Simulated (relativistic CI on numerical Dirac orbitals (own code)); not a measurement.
**Line list: Electric-dipole lines, Fm75+**

Computed by Dirac-Coulomb-Breit CI, separate exchange-only KLI orbitals for each configuration, QED by a radiative potential, unscaled Slater integrals (own radial code, finite nucleus).

Configuration list (outside the closed core [Ne]): 3s2 3p6 3d7, 3s2 3p5 3d8, 3s2 3p4 3d9, 3s 3p6 3d8, 3p6 3d9, 3s 3p5 3d9, 3s2 3p6 3d6 4s, 3s2 3p6 3d6 4p, 3s2 3p4 3d8 4s, 3s2 3p6 3d6 4d, 3s2 3p5 3d7 4s, 3s2 3p6 3d6 4f, 3s2 3p4 3d8 4p, 3s2 3p4 3d8 4d, 3s2 3p5 3d7 4p, 3s2 3p6 3d5 4s2, 3s 3p5 3d8 4s, 3s2 3p6 3d5 4s 4p, 3s2 3p5 3d7 4d, 3s 3p5 3d8 4p, 3s2 3p5 3d7 4f, 3s2 3p6 3d6 5s, 3s2 3p6 3d5 4s 4d, 3s 3p6 3d7 4s, 3s 3p5 3d8 4d, 3s2 3p5 3d6 4s2, 3s2 3p6 3d6 5p, 3p6 3d8 4s, 3s2 3p6 3d6 5d, 3s 3p6 3d7 4p, 3s2 3p6 3d6 5f, 3p6 3d8 4p, 3s 3p6 3d6 4s2, 3s2 3p5 3d7 5s. Levels of other configurations are missing.

| λ vac (Å) | Lower | Upper | A (s⁻¹) | log gf | S velocity/length |
| --- | --- | --- | --- | --- | --- |
| 2.8986 | 3s2 3p6 3d7 4F_9/2 [1] | 3s2 3p5 3d7 4s 4F°_9/2 [251] | 4.13e+13 | -0.28 | 0.98 |
| 2.9161 | 3s2 3p6 3d7 4F_9/2 [5] | 3s2 3p5 3d7 4s 2G°_9/2 [387] | 5.09e+13 | -0.19 | 0.98 |
| 2.9179 | 3s2 3p6 3d7 2H_11/2 [7] | 3s2 3p5 3d7 4s 2H°_11/2 [396] | 4.93e+13 | -0.12 | 0.98 |
| 2.9318 | 3s2 3p6 3d7 4F_9/2 [1] | 3s2 3p5 3d7 4s 2G°_9/2 [241] | 6.80e+13 | -0.06 | 0.98 |
| 2.9331 | 3s2 3p6 3d7 4P_5/2 [8] | 3s2 3p5 3d7 4s 4D°_7/2 [380] | 8.11e+13 | -0.08 | 0.98 |
| 2.9336 | 3s2 3p6 3d7 2H_11/2 [7] | 3s2 3p5 3d7 4s 2I°_13/2 [378] | 1.00e+14 | 0.26 | 0.98 |
| 2.9360 | 3s2 3p6 3d7 4F_9/2 [1] | 3s2 3p5 3d7 4s 4G°_11/2 [236] | 3.81e+13 | -0.23 | 0.98 |
| 2.9367 | 3s2 3p6 3d7 2D_5/2 [3] | 3s2 3p5 3d7 4s 2F°_7/2 [248] | 9.50e+13 | -0.01 | 0.98 |
| 2.9379 | 3s2 3p6 3d7 4F_7/2 [4] | 3s2 3p5 3d7 4s 4G°_9/2 [364] | 6.77e+13 | -0.06 | 0.98 |
| 2.9393 | 3s2 3p6 3d7 4F_9/2 [5] | 3s2 3p5 3d7 4s 4G°_11/2 [367] | 8.75e+13 | 0.13 | 0.98 |
| 2.9418 | 3s2 3p6 3d7 4F_9/2 [1] | 3s2 3p5 3d7 4s 4G°_11/2 [233] | 8.79e+13 | 0.14 | 0.98 |
| 2.9441 | 3s2 3p6 3d7 2P_3/2 [2] | 3s2 3p5 3d7 4s 2D°_5/2 [242] | 7.10e+13 | -0.26 | 0.98 |
| 2.9910 | 3s2 3p6 3d7 4F_9/2 [1] | 3s2 3p6 3d6 4p 2F°_7/2 [206] | 4.65e+13 | -0.30 | 1.01 |
| 2.9944 | 3s2 3p6 3d7 4F_9/2 [1] | 3s2 3p6 3d6 4p 4F°_9/2 [204] | 4.34e+13 | -0.23 | 1.00 |
| 2.9982 | 3s2 3p6 3d7 2H_11/2 [7] | 3s2 3p6 3d6 4p 2H°_11/2 [310] | 6.41e+13 | 0.02 | 0.99 |
| 3.1807 | 3s2 3p6 3d7 4F_7/2 [4] | 3s2 3p6 3d6 4p 4G°_9/2 [221] | 3.53e+13 | -0.27 | 0.98 |
| 3.1862 | 3s2 3p6 3d7 4F_9/2 [1] | 3s2 3p6 3d6 4p 2H°_11/2 [164] | 4.59e+13 | -0.08 | 0.98 |
| 3.1875 | 3s2 3p6 3d7 4F_9/2 [1] | 3s2 3p6 3d6 4p 4F°_9/2 [163] | 3.90e+13 | -0.23 | 0.98 |
| 3.1930 | 3s2 3p6 3d7 2H_11/2 [7] | 3s2 3p6 3d6 4p 2H°_11/2 [222] | 4.96e+13 | -0.04 | 0.98 |
| 3.1938 | 3s2 3p6 3d7 4F_9/2 [1] | 3s2 3p6 3d6 4p 4D°_7/2 [158] | 3.37e+13 | -0.38 | 0.99 |
| 6.0448 | 3s2 3p6 3d7 2H_9/2 [15] | 3s2 3p5 3d8 2F°_7/2 [71] | 4.46e+13 | 0.29 | 0.98 |
| 6.0797 | 3s2 3p6 3d7 2G_7/2 [16] | 3s2 3p5 3d8 2D°_5/2 [70] | 3.96e+13 | 0.12 | 0.98 |
| 6.0896 | 3s2 3p5 3d8 2G°_9/2 [40] | 3s2 3p4 3d9 2F_7/2 [94] | 5.43e+13 | 0.38 | 0.87 |
| 6.0905 | 3s2 3p6 3d7 4F_9/2 [5] | 3s2 3p5 3d8 2G°_9/2 [61] | 1.98e+13 | 0.04 | 0.99 |
| 6.1062 | 3s2 3p6 3d7 4F_7/2 [4] | 3s2 3p5 3d8 4D°_7/2 [60] | 1.86e+13 | -0.08 | 0.99 |
| 6.1177 | 3s2 3p5 3d8 2H°_11/2 [34] | 3s2 3p4 3d9 2G_9/2 [90] | 6.36e+13 | 0.55 | 0.87 |
| 6.1252 | 3s2 3p6 3d7 2H_11/2 [7] | 3s2 3p5 3d8 2G°_9/2 [61] | 4.58e+13 | 0.41 | 0.98 |
| 6.1297 | 3s2 3p6 3d7 4F_9/2 [5] | 3s2 3p5 3d8 4D°_7/2 [60] | 1.86e+13 | -0.08 | 0.99 |
| 6.1308 | 3s2 3p6 3d7 2F_7/2 [10] | 3s2 3p5 3d8 2F°_5/2 [63] | 3.71e+13 | 0.10 | 0.99 |
| 6.1654 | 3s2 3p6 3d7 4P_5/2 [8] | 3s2 3p5 3d8 4D°_7/2 [60] | 2.25e+13 | 0.01 | 1.01 |
| 6.1776 | 3s2 3p6 3d7 2H_9/2 [15] | 3s2 3p5 3d8 2H°_9/2 [69] | 2.64e+13 | 0.18 | 0.99 |
| 6.5284 | 3s2 3p4 3d9 4F_9/2 [50] | 3s 3p5 3d9 2F°_7/2 [116] | 5.49e+13 | 0.45 | 0.95 |
| 6.5772 | 3s2 3p5 3d8 2F°_7/2 [21] | 3s 3p6 3d8 4P_5/2 [74] | 3.58e+13 | 0.14 | 0.89 |
| 6.5822 | 3s2 3p5 3d8 4G°_11/2 [19] | 3s 3p6 3d8 4F_9/2 [73] | 4.60e+13 | 0.48 | 0.88 |
| 6.6006 | 3s2 3p5 3d8 4G°_9/2 [29] | 3s 3p6 3d8 4F_7/2 [81] | 3.90e+13 | 0.31 | 0.88 |
| 14.286 | 3s2 3p6 3d7 4F_9/2 [1] | 3s2 3p5 3d8 2F°_7/2 [24] | 7.32e+12 | 0.25 | 0.96 |
| 14.393 | 3s2 3p6 3d7 4F_7/2 [4] | 3s2 3p5 3d8 2D°_5/2 [37] | 3.64e+12 | -0.17 | 0.97 |
| 14.453 | 3s2 3p6 3d7 4F_9/2 [5] | 3s2 3p5 3d8 2G°_7/2 [38] | 5.90e+12 | 0.17 | 0.96 |
| 14.529 | 3s2 3p6 3d7 2D_5/2 [3] | 3s2 3p5 3d8 2P°_3/2 [28] | 5.42e+12 | -0.16 | 0.98 |
| 14.571 | 3s2 3p6 3d7 2H_11/2 [7] | 3s2 3p5 3d8 2G°_9/2 [40] | 5.84e+12 | 0.27 | 0.95 |
| 14.589 | 3s2 3p6 3d7 4P_5/2 [8] | 3s2 3p5 3d8 4S°_3/2 [39] | 5.90e+12 | -0.12 | 0.98 |
| 14.636 | 3s2 3p5 3d8 2F°_7/2 [24] | 3s2 3p4 3d9 2D_5/2 [54] | 9.16e+12 | 0.25 | 0.76 |
| 14.774 | 3s2 3p6 3d7 2D_5/2 [3] | 3s2 3p5 3d8 2D°_5/2 [26] | 3.73e+12 | -0.14 | 0.99 |
| 14.883 | 3s2 3p6 3d7 2H_9/2 [15] | 3s2 3p5 3d8 2G°_7/2 [45] | 3.93e+12 | 0.02 | 0.95 |
| 14.971 | 3s2 3p6 3d7 4F_9/2 [1] | 3s2 3p5 3d8 4F°_9/2 [22] | 3.67e+12 | 0.09 | 0.98 |

Terms are leading LS components. Brackets give the number of a level in order of energy, since labels repeat. The list gives strong lines, with weight on those to low levels, among the lowest 400 of 9870 levels, so that lines to higher ones, which can be the strongest, are missing. Levels whose partners in the same complex of configurations lie outside the list can be far off, and so can their lines. Rates are taken at the computed energies, electric ones in the length gauge. A velocity-to-length ratio far from 1 marks an uncertain rate.

At this charge energies of transitions that change n are usually good to better than 1 %, and those within a shell (Δn = 0) to a few per cent.

LS names give the leading component of a level, which can be under half, so a name can repeat, a term be missing and a line seem to break the LS rules.

Cost: the calculation behind this took 7.6 s of wall time on one thread (processor not recorded).
